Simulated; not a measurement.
Species: Fl. Configuration: [Rn] 5f14 6d10 7s1.5 7p2.5 (fractional occupations, a model configuration). Method: scalar-relativistic Kohn-Sham, PBEsol, spin-polarised, spherical densities, point nucleus; open shells are filled with parallel spins first (spin-orbit coupling, left out, can overturn this in heavy ions); computed with a radial shooting solver on a logarithmic mesh with Libxc functionals.

Normalised radial functions P(r) = r R(r), r in bohr:

| r | 7s up | 7s down |
|---|---|---|
| 0.001159 | 0.0676 | 0.0694 |
| 0.001873 | 0.0769 | 0.0790 |
| 0.003051 | 0.0788 | 0.0810 |
| 0.004931 | 0.0642 | 0.0660 |
| 0.008033 | 0.0217 | 0.0223 |
| 0.01298 | -0.0475 | -0.0488 |
| 0.02098 | -0.1070 | -0.1099 |
| 0.03418 | -0.0672 | -0.0690 |
| 0.05523 | 0.0961 | 0.0987 |
| 0.08998 | 0.1165 | 0.1196 |
| 0.1454 | -0.1670 | -0.1715 |
| 0.2369 | -0.0177 | -0.0181 |
| 0.3828 | 0.2626 | 0.2696 |
| 0.6186 | -0.3359 | -0.3452 |
| 1.008 | -0.0462 | -0.0449 |
| 1.629 | 0.7599 | 0.7764 |
| 2.653 | 0.5884 | 0.5759 |
| 4.288 | 0.1458 | 0.1381 |
| 6.985 | 0.0089 | 0.0083 |
| 11.29 | 0.0001 | 0.0001 |

7s up: eigenvalue -17.008 eV, 6 radial nodes at r = 0.00949, 0.0426, 0.112, 0.241, 0.487, 1.03 bohr, <r> = 2.15 bohr, 90 % of the charge inside 3.11 bohr. 7s down: eigenvalue -15.775 eV, 6 radial nodes at r = 0.00949, 0.0426, 0.112, 0.241, 0.487, 1.03 bohr, <r> = 2.11 bohr, 90 % of the charge inside 3.06 bohr.

Time and hardware: the run behind this took 0.42 s (wall time) on one thread (processor not recorded).
